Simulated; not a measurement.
Reactions of CH8InNOSi (`[CH3][In]([NH2])[O][SiH3]`).

Program: an electronic-structure code. Geometries: PBE0-D4/def2-TZVP. ΔE: electronic, gas phase. CBS: MP2 limit from def2 TZ/QZ plus the TZ coupled-cluster correction, frozen cores. This one scheme is used for every species. DFT in def2-TZVPP. def2 core potentials past Kr. For Ge, In, Mg, Te outer-core shells are correlated without core-valence functions, which leaves a few kJ/mol of doubt a bond. Scalar relativity is left out up to krypton. Each species was taken in one conformer, which may not be the lowest.

```csv
reaction,CCSD(T)/CBS(def2) (eV)
`[CH3][In]([NH2])[O][SiH3]` + NH₃ → `[CH3][In]([NH2])[NH2]` + `O[SiH3]`,0.58
`[CH3][In]([NH2])[O][SiH3]` + CH₃OH → `C[O][In]([CH3])[NH2]` + `O[SiH3]`,?
`[CH3][In]([NH2])[O][SiH3]` + `O[CH2][ZnH]` → `[SiH3]O[CH2][ZnH]` + `[CH3][In]([NH2])[OH]`,0.17
`[CH3][In]([NH2])[O][SiH3]` + `CNC` → `C[N](C)[In]([CH3])[O][SiH3]` + NH₃,-0.01
`[CH3][In]([NH2])[O][SiH3]` + `[NH2][GeH2][SiH2]O` → `[CH3][InH][O][SiH3]` + `[NH2][GeH2][SiH](N)O`,-0.43
`[CH3][In]([NH2])[O][SiH3]` + `CO[SiH](O)F` → `[CH3][In]([NH2])[OH]` + `CO[SiH](F)O[SiH3]`,0.08
`[CH3][In]([NH2])[O][SiH3]` + `OPS` → `OP([SiH3])S` + `[CH3][In]([NH2])[OH]`,1.07
`[CH3][In]([NH2])[O][SiH3]` + `[SiH3][TeH]` → `[CH3][In]([NH2])[SiH2][TeH]` + `O[SiH3]`,0.21
`[CH3][In]([NH2])[O][SiH3]` + `C[N](C)[Mg][OH]` → `C[N](C)[In]([CH3])[O][SiH3]` + `[NH2][Mg][OH]`,?
`[CH3][In]([NH2])[O][SiH3]` + H₂O → `[CH3][In]([NH2])[OH]` + `O[SiH3]`,?
```

Question: Fill in the missing values. (Estimate.)

Answer: the program gave: `[CH3][In]([NH2])[O][SiH3]` + CH₃OH → `C[O][In]([CH3])[NH2]` + `O[SiH3]`: +0.33 eV; `[CH3][In]([NH2])[O][SiH3]` + `C[N](C)[Mg][OH]` → `C[N](C)[In]([CH3])[O][SiH3]` + `[NH2][Mg][OH]`: -0.12 eV; `[CH3][In]([NH2])[O][SiH3]` + H₂O → `[CH3][In]([NH2])[OH]` + `O[SiH3]`: +0.32 eV.

Largest T1 diagnostic: 0.015, for `C[O][In]([CH3])[NH2]`.

Wall times of runs on species here (3 to 19 atoms): PBE0-D4/def2-TZVPP single point (23 runs), 0.2 to 13 s each on 2 to 4 threads, plus one NVIDIA H100 GPU for 6 of the runs; PBE0-D4/def2-TZVP vibrational analysis (19 runs), 0.8 s to 11 min each on 2 to 4 threads, plus one NVIDIA H100 GPU for 4 of the runs. They ran on various AMD EPYC and Arm Neoverse processors (where recorded). Some hosts and some GPUs were shared, so the times are rough. The program was a development build.
